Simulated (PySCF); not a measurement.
B(H)3(HNMe2) (C2H10BN), SMILES B.CNC (of its parts, which are bonded in the computed structure), neutral, multiplicity 1.

Coordinates come from a PBE0-D3(BJ)/def2-SVP optimisation. The isomer is the one that the SMILES or the coordinates give; other isomers of the formula were not compared.

Computed with PBE0-D3(BJ)/def2-SVP (PySCF).

Frequencies are harmonic and unscaled.

Computed harmonic wavenumbers and intensities:
```json
[
 {"mode": "1", "ν (cm⁻¹)": "182", "IR (km/mol)": "0.3", "moving atoms (share of kinetic energy)": "H 98 %"},
 {"mode": "2", "ν (cm⁻¹)": "252", "IR (km/mol)": "0.2", "moving atoms (share of kinetic energy)": "H 92 %"},
 {"mode": "3", "ν (cm⁻¹)": "259", "IR (km/mol)": "3.7", "moving atoms (share of kinetic energy)": "H 94 %"},
 {"mode": "4", "ν (cm⁻¹)": "345", "IR (km/mol)": "14.9", "moving atoms (share of kinetic energy)": "H 44 %, C 27 %, B 20 %, N 9 %"},
 {"mode": "5", "ν (cm⁻¹)": "372", "IR (km/mol)": "5.7", "moving atoms (share of kinetic energy)": "H 43 %, C 24 %, B 19 %, N 14 %"},
 {"mode": "6", "ν (cm⁻¹)": "423", "IR (km/mol)": "1.5", "moving atoms (share of kinetic energy)": "H 45 %, C 30 %, N 26 %"},
 {"mode": "7", "ν (cm⁻¹)": "686", "IR (km/mol)": "5.9", "moving atoms (share of kinetic energy)": "B 45 %, H 23 %, N 21 %, C 11 %"},
 {"mode": "8", "ν (cm⁻¹)": "877", "IR (km/mol)": "31.1", "moving atoms (share of kinetic energy)": "H 76 %, B 12 %"},
 {"mode": "9", "ν (cm⁻¹)": "911", "IR (km/mol)": "2.9", "moving atoms (share of kinetic energy)": "H 76 %, B 18 %"},
 {"mode": "10", "ν (cm⁻¹)": "966", "IR (km/mol)": "27.7", "moving atoms (share of kinetic energy)": "C 40 %, H 37 %, N 20 %"},
 {"mode": "11", "ν (cm⁻¹)": "1038", "IR (km/mol)": "10.1", "moving atoms (share of kinetic energy)": "H 84 %, C 14 %"},
 {"mode": "12", "ν (cm⁻¹)": "1074", "IR (km/mol)": "0.3", "moving atoms (share of kinetic energy)": "H 67 %, C 27 %"},
 {"mode": "13", "ν (cm⁻¹)": "1133", "IR (km/mol)": "52.7", "moving atoms (share of kinetic energy)": "H 80 %"},
 {"mode": "14", "ν (cm⁻¹)": "1150", "IR (km/mol)": "5.8", "moving atoms (share of kinetic energy)": "H 90 %"},
 {"mode": "15", "ν (cm⁻¹)": "1156", "IR (km/mol)": "17.3", "moving atoms (share of kinetic energy)": "H 93 %"},
 {"mode": "16", "ν (cm⁻¹)": "1169", "IR (km/mol)": "52.0", "moving atoms (share of kinetic energy)": "H 87 %, B 11 %"},
 {"mode": "17", "ν (cm⁻¹)": "1211", "IR (km/mol)": "16.0", "moving atoms (share of kinetic energy)": "H 39 %, N 38 %, C 23 %"},
 {"mode": "18", "ν (cm⁻¹)": "1253", "IR (km/mol)": "1.1", "moving atoms (share of kinetic energy)": "H 50 %, N 28 %, C 22 %"},
 {"mode": "19", "ν (cm⁻¹)": "1283", "IR (km/mol)": "10.2", "moving atoms (share of kinetic energy)": "H 68 %, C 16 %, N 16 %"},
 {"mode": "20", "ν (cm⁻¹)": "1416", "IR (km/mol)": "3.0", "moving atoms (share of kinetic energy)": "H 85 %, C 15 %"},
 {"mode": "21", "ν (cm⁻¹)": "1432", "IR (km/mol)": "0.2", "moving atoms (share of kinetic energy)": "H 85 %, C 9 %"},
 {"mode": "22", "ν (cm⁻¹)": "1447", "IR (km/mol)": "3.4", "moving atoms (share of kinetic energy)": "H 82 %, C 18 %"},
 {"mode": "23", "ν (cm⁻¹)": "1466", "IR (km/mol)": "6.5", "moving atoms (share of kinetic energy)": "H 97 %"},
 {"mode": "24", "ν (cm⁻¹)": "1471", "IR (km/mol)": "17.3", "moving atoms (share of kinetic energy)": "H 97 %"},
 {"mode": "25", "ν (cm⁻¹)": "1476", "IR (km/mol)": "17.2", "moving atoms (share of kinetic energy)": "H 89 %, N 10 %"},
 {"mode": "26", "ν (cm⁻¹)": "1485", "IR (km/mol)": "27.6", "moving atoms (share of kinetic energy)": "H 96 %"},
 {"mode": "27", "ν (cm⁻¹)": "2412", "IR (km/mol)": "78.0", "moving atoms (share of kinetic energy)": "H 98 %"},
 {"mode": "28", "ν (cm⁻¹)": "2491", "IR (km/mol)": "215.5", "moving atoms (share of kinetic energy)": "H 89 %, B 11 %"},
 {"mode": "29", "ν (cm⁻¹)": "2495", "IR (km/mol)": "226.1", "moving atoms (share of kinetic energy)": "H 89 %, B 11 %"},
 {"mode": "30", "ν (cm⁻¹)": "3062", "IR (km/mol)": "13.5", "moving atoms (share of kinetic energy)": "H 97 %"},
 {"mode": "31", "ν (cm⁻¹)": "3066", "IR (km/mol)": "39.5", "moving atoms (share of kinetic energy)": "H 97 %"},
 {"mode": "32", "ν (cm⁻¹)": "3172", "IR (km/mol)": "15.4", "moving atoms (share of kinetic energy)": "H 91 %, C 9 %"},
 {"mode": "33", "ν (cm⁻¹)": "3173", "IR (km/mol)": "0.1", "moving atoms (share of kinetic energy)": "H 91 %, C 9 %"},
 {"mode": "34", "ν (cm⁻¹)": "3205", "IR (km/mol)": "1.3", "moving atoms (share of kinetic energy)": "H 90 %, C 10 %"},
 {"mode": "35", "ν (cm⁻¹)": "3205", "IR (km/mol)": "1.9", "moving atoms (share of kinetic energy)": "H 90 %, C 10 %"},
 {"mode": "36", "ν (cm⁻¹)": "3531", "IR (km/mol)": "27.5", "moving atoms (share of kinetic energy)": "H 93 %"}
]
```
